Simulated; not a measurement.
A correction line for MP2/def2-TZVPP: vertical ionisation energy

The vertical ionisation energy (cation less neutral) in eV of 7 N-containing molecules: x at MP2/def2-TZVPP, y at CCSD(T)/def2-TZVPP. Shapes, held fixed at every level: PBE0-D4/def2-TZVP. Flexible molecules stand in one conformer, not always the lowest. Programs: an electronic-structure code.

| molecule | x (eV) | y (eV) |
| --- | --- | --- |
| C5H9N (1,2,3,6-tetrahydropyridine) | 8.92 | 8.64 |
| C4H12N2 (tert-butylhydrazine) | 9.14 | 8.91 |
| C5H11N (cyclopentylamine) | 9.35 | 9.11 |
| C2H7NO (ethanolamine) | 9.63 | 9.45 |
| C4H9NO (isobutyramide) | 10.01 | ? |
| C6H7N (2-cyclopentene-1-carbonitrile) | 10.26 | 10.08 |
| C4H5NO2 (methyl cyanoacetate) | 11.56 | 11.08 |

Question: Fit y = c + s·x to the known rows and predict y for C4H9NO.

Answer: 
1. Means of the 6 rows: x = 9.8100, y = 9.545.
2. Σ(Δx)² = 4.75, Σ(Δx·Δy) = 4.3751, so the slope is 4.3751/4.75 = 0.92107.
3. Intercept: 9.545 − (0.92107) × 9.8100 = 0.509. The largest residual of the fit is 0.12.
4. C4H9NO: 0.509 + 0.92107 × 10.01 = 9.73 eV.

CCSD(T)/def2-TZVPP gives 9.58 eV, so the prediction is off by +0.15 eV, about the largest residual. Uncorrected, MP2/def2-TZVPP misses it by +0.43 eV, and the other rows by 0.27 on average. The line removes about 70 % of this miss. Left out in turn, the other rows are missed by 0.14 eV on average. Cations run unrestricted.

Time and hardware: 7 timed runs behind this (CCSD(T)/def2-TZVPP single point; inputs of 11 to 18 atoms) took 5.5 to 46 s of wall time each (median 17 s), on one NVIDIA H100 GPU, with 2 threads of AMD EPYC 7R13 (where recorded). Some hosts and some GPUs were shared, and the program was a development build.
